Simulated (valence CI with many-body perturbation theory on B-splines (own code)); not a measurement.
# E1 transitions of Md⁹⁴⁺

Level of theory: configuration interaction combined with many-body perturbation theory (CI+MBPT): five valence electrons over a frozen Dirac-Fock core [He], radial functions for each j: 9 s, 9 p, 8 d, 6 f, 3 g, 1 h, with the one-electron correlation potential Σ1 (screened to all orders), the two-electron term Σ2, the three-electron term Σ3, Breit, model QED; selected single and double excitations, second order for the rest (own B-spline code, finite nucleus).

The last digits are not significant, and no measured levels were compared; by estimate large intervals hold to a few tenths of a per cent, small ones and those within an open d or f shell to about a per cent. Among the levels kept, up to 1500 cm⁻¹ of a level comes from second order outside the variational space, and about a tenth of that is noise between levels of different J, which matters for small intervals.

Lines 1 to 50 of 262 in falling wavelength, among levels below 25466 eV, chosen from the strongest by gf and those to the six lowest levels. Wavelengths and rates use the calculated energies. Electric multipoles are in the length gauge, E1 and E2 with the static RPA response of the core. Weak lines are less certain than strong ones. Lines between different terms over intervals too small for the method are left out, as are lines whose strength nearly cancels. The highest levels of a list are the least certain.

Levels are named by their leading jj configuration (3d3/2^4 stands for four electrons in 3d with j = 3/2), which in mixed levels can hold well under half, so a name can repeat and another be missing. Letters in brackets count levels of one name in rising energy.

```csv
λ vac (nm),Upper,Lower,A (s⁻¹),log gf,Branch %
12.71,(2s^2 2p1/2^2 4f7/2) J=7/2,(2s^2 2p1/2^2 4d5/2) J=5/2,1.07e+10,-0.68,0.0
6.163,(2s^2 2p1/2^2 4f5/2) J=5/2,(2s^2 2p1/2^2 4d3/2) J=3/2,9.36e+10,-0.50,0.0
5.264,(2s^2 2p1/2^2 4d5/2) J=5/2,(2s^2 2p1/2^2 4p3/2) J=3/2,2.23e+11,-0.25,0.0
2.355,(2s^2 2p1/2 2p3/2 3d5/2) J=3/2 [b],(2s^2 2p1/2 2p3/2 3p3/2) J=1/2 [b],3.02e+11,-1.00,0.0
2.344,(2s^2 2p1/2 2p3/2 3d5/2) J=3/2 [a],(2s^2 2p1/2 2p3/2 3p3/2) J=3/2 [b],2.09e+11,-1.16,0.0
2.277,(2s^2 2p1/2 2p3/2 3d5/2) J=5/2 [b],(2s^2 2p1/2 2p3/2 3p3/2) J=5/2 [b],1.58e+11,-1.13,0.0
2.257,(2s^2 2p1/2 2p3/2 3d5/2) J=7/2 [b],(2s^2 2p1/2 2p3/2 3p3/2) J=5/2 [b],5.87e+11,-0.45,0.0
2.252,(2s^2 2p1/2 2p3/2 3d5/2) J=5/2 [b],(2s^2 2p1/2 2p3/2 3p3/2) J=3/2 [b],4.87e+11,-0.65,0.0
2.243,(2s^2 2p1/2^2 3d5/2) J=5/2,(2s^2 2p1/2^2 3p3/2) J=3/2,7.54e+11,-0.47,0.0
2.217,(2s^2 2p1/2 2p3/2 3d5/2) J=9/2,(2s^2 2p1/2 2p3/2 3p3/2) J=7/2,7.73e+11,-0.24,36.5
2.207,(2s^2 2p1/2 2p3/2 3d5/2) J=7/2 [a],(2s^2 2p1/2 2p3/2 3p3/2) J=5/2 [a],8.30e+11,-0.31,0.6
2.201,(2s 2p1/2^2 2p3/2^2) J=5/2,(2s^2 2p1/2 2p3/2^2) J=5/2,4.46e+10,-1.71,0.1
2.167,(2s^2 2p1/2 2p3/2 3d5/2) J=5/2 [a],(2s^2 2p1/2 2p3/2 3p3/2) J=3/2 [a],5.30e+11,-0.65,0.0
2.154,(2s^2 2p1/2 2p3/2 3d5/2) J=3/2 [a],(2s^2 2p1/2 2p3/2 3p3/2) J=1/2 [a],5.16e+11,-0.84,0.0
2.134,(2s 2p1/2^2 2p3/2^2) J=5/2,(2s^2 2p1/2 2p3/2^2) J=3/2,5.80e+10,-1.62,0.1
2.080,(2s^2 2p1/2 2p3/2 3d5/2) J=7/2 [b],(2s^2 2p1/2 2p3/2 3p3/2) J=7/2,1.97e+11,-0.99,0.0
2.014,(2s^2 2p1/2 2p3/2 3d5/2) J=3/2 [b],(2s^2 2p1/2 2p3/2 3p3/2) J=3/2 [a],4.13e+11,-1.00,0.0
1.937,(2s 2p1/2^2 2p3/2^2) J=1/2,(2s^2 2p1/2 2p3/2^2) J=1/2,1.43e+11,-1.79,0.1
1.686,(2s 2p1/2^2 2p3/2^2) J=3/2,(2s^2 2p1/2 2p3/2^2) J=5/2,1.71e+11,-1.53,0.0
1.646,(2s 2p1/2^2 2p3/2^2) J=3/2,(2s^2 2p1/2 2p3/2^2) J=3/2,4.77e+10,-2.11,0.0
1.496,(2s^2 2p1/2^2 4d3/2) J=3/2,(2s^2 2p1/2^2 4p1/2) J=1/2,8.48e+12,0.06,1.1
1.463,(2s^2 2p1/2^2 4p3/2) J=3/2,(2s^2 2p1/2^2 4s) J=1/2,9.85e+12,0.10,5.8
0.6334,(2s^2 2p1/2 2p3/2 3d3/2) J=5/2 [b],(2s^2 2p1/2 2p3/2 3p1/2) J=3/2 [b],1.53e+13,-0.26,0.3
0.6302,(2s^2 2p1/2 2p3/2 3d3/2) J=3/2 [b],(2s^2 2p1/2 2p3/2 3p1/2) J=3/2 [b],1.58e+13,-0.42,0.2
0.6249,(2s^2 2p1/2 2p3/2 3d3/2) J=1/2 [b],(2s^2 2p1/2 2p3/2 3p1/2) J=3/2 [b],1.88e+13,-0.66,0.2
0.6179,(2s 2p1/2^2 2p3/2 3d3/2) J=5/2 [a],(2s 2p1/2^2 2p3/2 3p1/2) J=3/2 [a],1.30e+13,-0.35,1.9
0.6167,(2s 2p1/2^2 2p3/2 3d3/2) J=5/2 [a],(2s 2p1/2^2 2p3/2 3p1/2) J=5/2,1.50e+13,-0.29,2.2
0.6161,(2s 2p1/2^2 2p3/2 3d3/2) J=3/2 [b],(2s 2p1/2^2 2p3/2 3p1/2) J=3/2 [b],1.22e+13,-0.56,1.0
0.6158,(2s 2p1/2^2 2p3/2 3d3/2) J=3/2 [b],(2s 2p1/2^2 2p3/2 3p1/2) J=1/2,1.55e+13,-0.45,1.2
0.6157,(2s^2 2p1/2 2p3/2 3d3/2) J=5/2 [a],(2s^2 2p1/2 2p3/2 3p1/2) J=5/2,6.41e+12,-0.66,1.0
0.6155,(2s^2 2p1/2^2 3d3/2) J=3/2,(2s^2 2p1/2^2 3p1/2) J=1/2,2.81e+13,-0.19,3.0
0.6153,(2s 2p1/2^2 2p3/2 3p3/2) J=3/2 [a],(2s 2p1/2^2 2p3/2 3s) J=3/2 [a],2.93e+13,-0.18,3.1
0.6147,(2s 2p1/2^2 2p3/2 3d3/2) J=3/2 [a],(2s 2p1/2^2 2p3/2 3p1/2) J=3/2 [a],2.26e+13,-0.29,1.7
0.6147,(2s 2p1/2^2 2p3/2 3d3/2) J=5/2 [b],(2s 2p1/2^2 2p3/2 3p1/2) J=3/2 [b],2.84e+13,-0.01,3.5
0.6137,(2s 2p1/2^2 2p3/2 3d3/2) J=7/2,(2s 2p1/2^2 2p3/2 3p1/2) J=5/2,2.82e+13,0.11,8.7
0.6135,(2s 2p1/2^2 2p3/2 3d3/2) J=3/2 [a],(2s 2p1/2^2 2p3/2 3p1/2) J=5/2,5.89e+12,-0.88,0.5
0.6132,(2s^2 2p1/2 2p3/2 3d3/2) J=5/2 [a],(2s^2 2p1/2 2p3/2 3p1/2) J=3/2 [a],2.17e+13,-0.13,3.2
0.6129,(2s^2 2p1/2 2p3/2 3p3/2) J=1/2 [a],(2s^2 2p1/2 2p3/2 3s) J=3/2 [b],9.57e+12,-0.97,17.0
0.6124,(2s^2 2p1/2 2p3/2 3d3/2) J=3/2 [a],(2s^2 2p1/2 2p3/2 3p1/2) J=3/2 [a],1.04e+13,-0.63,0.5
0.6116,(2s^2 2p1/2 2p3/2 3p3/2) J=3/2 [a],(2s^2 2p1/2 2p3/2 3s) J=3/2 [b],2.13e+13,-0.32,35.3
0.6112,(2s 2p1/2^2 2p3/2 3d3/2) J=1/2 [a],(2s 2p1/2^2 2p3/2 3p1/2) J=3/2 [a],2.91e+13,-0.49,4.5
0.6111,(2s^2 2p1/2 2p3/2 3d3/2) J=7/2,(2s^2 2p1/2 2p3/2 3p1/2) J=5/2,2.85e+13,0.11,10.2
0.6111,(2s^2 2p1/2 2p3/2 3d3/2) J=3/2 [a],(2s^2 2p1/2 2p3/2 3p1/2) J=1/2,1.58e+13,-0.45,0.7
0.6110,(2s 2p1/2^2 2p3/2 3p3/2) J=5/2 [b],(2s 2p1/2^2 2p3/2 3s) J=3/2 [b],3.55e+13,0.08,3.1
0.6098,(2s 2p1/2^2 2p3/2 3d3/2) J=1/2 [b],(2s 2p1/2^2 2p3/2 3p1/2) J=1/2,2.54e+13,-0.55,1.8
0.6092,(2s^2 2p1/2 2p3/2 3p3/2) J=1/2 [a],(2s^2 2p1/2 2p3/2 3s) J=1/2,2.55e+13,-0.55,45.2
0.6079,(2s^2 2p1/2 2p3/2 3p3/2) J=3/2 [a],(2s^2 2p1/2 2p3/2 3s) J=1/2,9.38e+12,-0.68,15.5
0.6078,(2s^2 2p1/2 2p3/2 3p3/2) J=3/2 [a],(2s^2 2p1/2 2p3/2 3s) J=5/2,4.60e+12,-0.99,7.6
0.6075,(2s 2p1/2^2 2p3/2 3p3/2) J=5/2 [a],(2s 2p1/2^2 2p3/2 3s) J=3/2 [a],1.59e+13,-0.28,1.1
0.6075,(2s 2p1/2^2 2p3/2 3p3/2) J=7/2,(2s 2p1/2^2 2p3/2 3s) J=5/2,3.62e+13,0.20,76.9
```

Q: How does gf follow from A for the line at 2.257 nm?

A: gf = 1.4992 × (2J+1)_upper × A / σ², with σ = 4430855 cm⁻¹ and 2J+1 = 8: gf = 0.359.

Timing: the calculation behind this took 2.9 min of wall time on one thread of Arm Neoverse V1. The host was shared with other jobs, which can slow a run.
